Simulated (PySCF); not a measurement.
**Telling isomers of C₆H₈O apart by NMR**

Theoretical values (PySCF 2.14.0 with density-fitted response routines): coordinates at the GFN2-xTB level, shielding tensors at PBE0/pcSseg-1 (GIAO). No solvent, one computed conformer, rapidly exchanging positions averaged, non-relativistic.

Scale: 1H, 13C vs TMS (reference shieldings calculated alike). Where no couplings were computed, multiplicities follow the n + 1 count of equivalent neighbours, and m marks all less simple cases (inequivalent or close neighbours, rings, F or P nearby). Shifts are as computed. Against solution values, carbons near 30 ppm lie about +3 ppm off and those near 130 ppm about +5 ppm (rms about the fit 2.1 ppm; single classes can miss by 10 ppm). Of 1328 compounds with measured shifts, 309 miss one by over three times the rms of a fit or turn the order of signals round; such compounds aren't used in these exercises. Signals without a measured value on file couldn't be tested in this way; 1H shifts scatter by 0.2 ppm about their fit, and single ones miss by 0.5 ppm. OH and NH positions are gas-phase values without hydrogen bonding to other molecules.

(1) Tabulate the signals of `C=CC(C=C)C=O`, `C=CC1=C(CO)C1`, `C=C(C=O)/C=C/C` and their relative energies.

(2) What is the quickest way to tell C=CC(C=C)C=O from C=CC1=C(CO)C1?

(3) What is the quickest way to tell C=CC1=C(CO)C1 from C=C(C=O)/C=C/C?

(4) What is the quickest way to tell C=CC(C=C)C=O from C=C(C=O)/C=C/C?

Answers

(1) 
| SMILES | carbon types | δC | δH | E rel. (kcal/mol) |
| --- | --- | --- | --- | --- |
| C=CC(C=C)C=O | 4×CH 2×CH2 | 205.9, 145.6, 121.9, 72.5 | 10.30 (d, 1H), 6.29 (m, 2H), 5.41 (m, 2H), 5.36 (m, 2H), 3.73 (m, 1H) | 11.2 |
| C=CC1=C(CO)C1 | 2×C 1×CH 3×CH2 | 130.9, 130.6, 125.9, 114.6, 62.6, 7.9 | 7.02 (m, 1H), 5.95 (m, 1H), 5.84 (m, 1H), 5.17 (s, 2H), 1.08 (s, 2H), 0.71 (br s, 1H) | 40.5 |
| C=C(C=O)/C=C/C | 1×C 3×CH 1×CH2 1×CH3 | 195.0, 146.6, 137.1, 135.6, 133.3, 23.3 | 10.26 (s, 1H), 6.60 (m, 1H), 6.58 (m, 1H), 6.45 (br s, 1H), 5.56 (br s, 1H), 2.07 (d, 3H) | 0.0 |

Energies are electronic energies at PBE0/pcSseg-1 on these geometries, without zero-point or thermal terms, each for the one conformer computed, which needn't be the lowest.

(2) Count the carbon signals: 4 against 6. The first has an aldehyde carbonyl carbon (CH) at 205.9 ppm, the second a fully substituted alkene carbon (C) at 125.9 ppm. Their most deshielded carbons lie at 205.9 and 130.9 ppm. In the proton spectra the most deshielded non-exchanging signals are 10.30 (d, 1H) and 7.02 (m, 1H).

(3) Both give the same number of carbon signals, but DEPT or the intensities differ. The first has an allylic sp3 CH2 bonded to O at 62.6 ppm, the second an aldehyde carbonyl carbon (CH) at 195.0 ppm. Their most deshielded carbons lie at 130.9 and 195.0 ppm. In the proton spectra the most deshielded non-exchanging signals are 7.02 (m, 1H) and 10.26 (s, 1H).

(4) Count the carbon signals: 4 against 6. The first has an sp3 CH α to a carbonyl at 72.5 ppm, the second an α carbon of a C=C–C=O unit (C) at 146.6 ppm. Their most deshielded carbons lie at 205.9 and 195.0 ppm.

Time and hardware: 3 timed runs behind this (PBE0/pcSseg-1 NMR shielding; inputs of 15 atoms) took 25 to 26 s of wall time each, on one thread of Arm Neoverse N1 or Arm Neoverse V1. The hosts were shared, so the times are rough.
